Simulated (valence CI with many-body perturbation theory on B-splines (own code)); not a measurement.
# Questions on Og87+

Computed by configuration interaction combined with many-body perturbation theory (CI+MBPT): three valence electrons over a frozen Dirac-Fock core [Ar] 3d10, a basis of 9 s, 9 p, 8 d, 6 f, 3 g, 1 h functions for each j, with the one-electron correlation potential Σ1 (screened to all orders), the two-electron term Σ2, the three-electron term Σ3, Breit, model QED; selected single and double excitations, second order for the rest, scaled by the run's own slope (own B-spline code, finite nucleus).

No measured spectrum was set against this ion. As an estimate, large intervals hold to a few tenths of a per cent, small ones and those within an open d or f shell to about a per cent. The start configuration was taken from a lighter ion of the sequence.

Levels are named by their leading jj configuration (3d3/2^4 stands for four electrons in 3d with j = 3/2), which in mixed levels can hold well under half, so a name can repeat and another be missing.

Rates and lifetimes use the calculated energies. Strong lines usually hold to 10 to 20 %, long lifetimes can be off by a factor of two.

Q: What is the ground level?

A: (4s^2 4p1/2) J=1/2, composition 100 % 4s²4p ²P°, g = 0.640.

Q: What is the ionisation energy?

A: 9137.3 eV.

Q: Where does the other parity begin?

A: At (4s 4p1/2^2) J=1/2, 16.35 Ry.

Q: What are the static dipole polarisabilities of the lowest levels?

A: (4s^2 4p1/2) J=1/2 0.00187 bohr³, of which the core gives 0.000214.

Q: Among levels below 202.99 Ry, which E1 lines absorb most strongly from the ground level?

A: to (4s^2 4d3/2) J=3/2 at 0.7452 nm, f = 1.35; to (4s 4p1/2 4p3/2) J=3/2 at 0.7938 nm, f = 0.778; to (4s 4p1/2 4p3/2) J=1/2 at 0.7923 nm, f = 0.627.

Q: How well does LS coupling describe the low levels?

A: Among the lowest 20 levels the leading LS term, summed over configurations, holds 64 % on average. For single configurations the figures are 63 % in LS and 99 % in jj coupling. Terms mix most in the J = 3/2 level at 138.77 Ry, where the leading one holds 34 %.

Time and hardware: the calculation behind this needed 23 s on one thread of Intel Xeon 6975P-C (Granite Rapids). The host was shared with other jobs, which can slow a run.
